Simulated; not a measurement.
Values are calculated unless marked as measured or tabulated.
The uranium ion U+, 91 electrons, occupied as [Rn] 5f3 7s2. Code: a radial shooting solver on a logarithmic mesh with Libxc functionals. Model: scalar-relativistic Kohn-Sham, PBE, spin-unpolarised, spherical densities, finite nucleus; Fermi nuclear charge, rms radius 5.8571 fm. Some entries of the table are withheld. Estimate them.

orbital  occ.  eigenvalue (eV)  <r> (bohr)
1s          2        -115927.1     0.01366
2s          2        -21684.58     0.05733
2p          6              (1)     0.05340
3s          2        -5481.010      0.1479
3p          6        -4466.053      0.1521
3d         10        -3581.989      0.1383
4s          2        -1402.194      0.3203
4p          6        -1070.415      0.3449
4d         10        -735.3618      0.3580
4f         14        -380.2236      0.3546
5s          2        -317.1518      0.6674
5p          6        -214.6324      0.7513
5d         10        -106.4054      0.8833
6s          2              (2)       1.470
6p          6         -30.5613       1.806
5f          3         -10.6874       1.458
7s          2          -9.9072       3.693

Answer. 
(1) 2p eigenvalue (eV): -18031.04
(2) 6s eigenvalue (eV): -55.2060

The calculation behind this took 0.23 s on one thread (processor not recorded).
